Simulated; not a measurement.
Results of a calculation; reference values are marked as such.
Q: Ionisation of the thorium ion Th2+, [Rn] 5f1 6d1, to Th3+, [Rn] 5f1, under several functionals. Dirac Kohn-Sham, spin-unpolarised, spherical densities, finite nucleus; open shells are shared between the two j in proportion to 2j + 1; a radial shooting solver on a logarithmic mesh with Libxc functionals. The NIST Atomic Spectra Database gives 18.32 eV (semi-empirical). Rank these functionals by the error of their Delta-SCF ionisation energy: exchange-only PBE; OLYP; AM05; Wu-Cohen GGA; LDA (Slater exchange, Perdew-Wang correlation); RPBE; PW91.

A: From best to worst: LDA (Slater exchange, Perdew-Wang correlation) 17.703 eV (-0.617); PW91 17.573 eV (-0.747); Wu-Cohen GGA 17.468 eV (-0.852); RPBE 17.460 eV (-0.860); AM05 17.423 eV (-0.897); OLYP 17.409 eV (-0.911); exchange-only PBE 16.737 eV (-1.583). Spin polarisation and multiplet splitting are left out, so open shells lie too high by an amount that depends on their filling. Sharing an open shell by 2j + 1 raises it above the true ground level by a part of the spin-orbit splitting, which enters the differences from NIST.

Beside tabulated values, note that spin-unpolarised runs miss the spin-polarisation part of the exchange energy of open shells.

Timing: 14 timed runs behind this took 0.25 to 0.29 s of wall time each (median 0.27 s), on one thread (processor not recorded).
